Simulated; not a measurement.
Reactions of C₂H₈BNO, SMILES `CN(C)BO`.

Calculated with an electronic-structure code (gas phase, PBE0-D4/def2-TZVP geometries, no zero-point term in ΔE). CCSD(T)/CBS adds triple-zeta CCSD(T) − MP2 to the extrapolated MP2 energy (def2 sets, frozen cores). This one scheme is used for every species. Functionals use def2-TZVPP. Open shells (•) are unrestricted, without spin–orbit coupling. Elements past krypton have def2 core potentials. For In, Sn outer-core shells are correlated without core-valence functions, which leaves a few kJ/mol of doubt a bond. One conformer a species, not always the lowest.

```json
{"reaction": "`CN(C)BO` + `[OH][Al]([SH])[SH]` → `C[O][Al]([SH])[SH]` + `CNBO`", "CCSD(T)/CBS(def2) (kJ/mol)": "?"}
{"reaction": "`CN(C)BO` + H₂ → `BN(C)C` + H₂O", "CCSD(T)/CBS(def2) (kJ/mol)": "?"}
{"reaction": "`CN(C)BO` → `[BH]O`• + `C[N]C`•", "CCSD(T)/CBS(def2) (kJ/mol)": "543"}
{"reaction": "`CN(C)BO` + `[OH][In]([OH])[SH]` → `C[O][In]([OH])[SH]` + `CNBO`", "CCSD(T)/CBS(def2) (kJ/mol)": "43"}
{"reaction": "`CN(C)BO` + `C#CC` → `CC#CBO` + `CNC`", "CCSD(T)/CBS(def2) (kJ/mol)": "79"}
{"reaction": "`CN(C)BO` + `C=C[O][AlH2]` → `BN(C)C` + `C=C[O][AlH][OH]`", "CCSD(T)/CBS(def2) (kJ/mol)": "-34"}
{"reaction": "`CN(C)BO` + `[OH][SnH3]` → `OB[O][SnH3]` + `CNC`", "CCSD(T)/CBS(def2) (kJ/mol)": "?"}
{"reaction": "`CN(C)BO` + `F[SiH2][AlH2]` → `OB[SiH](F)[AlH2]` + `CNC`", "CCSD(T)/CBS(def2) (kJ/mol)": "151"}
{"reaction": "`CN(C)BO` + `[CH3]`• → `CN(C)[B]O`• + CH₄", "CCSD(T)/CBS(def2) (kJ/mol)": "16"}
{"reaction": "`CN(C)BO` + `[SiH3]`• → `CN(C)[B]O`• + SiH₄", "CCSD(T)/CBS(def2) (kJ/mol)": "81"}
```

Q: Fill in the missing values. (Estimate.)

A: Computed: `CN(C)BO` + `[OH][Al]([SH])[SH]` → `C[O][Al]([SH])[SH]` + `CNBO`: +38.3 kJ/mol; `CN(C)BO` + H₂ → `BN(C)C` + H₂O: +87.5 kJ/mol; `CN(C)BO` + `[OH][SnH3]` → `OB[O][SnH3]` + `CNC`: -25.3 kJ/mol.

Largest T1 diagnostic: 0.016, for `[OH][In]([OH])[SH]`.

Wall-clock times of runs on species here (2 to 13 atoms): PBE0-D4/def2-TZVPP single point (25 runs), 0.05 to 7.5 s each on 2 to 4 threads; PBE0-D4/def2-TZVP vibrational analysis (21 runs), 0.15 s to 5 min each on 2 to 4 threads, plus one NVIDIA H100 GPU for one of the runs. They ran on various AMD EPYC and Arm Neoverse processors (where recorded). Some hosts and some GPUs were shared with other jobs. The program was a development build.
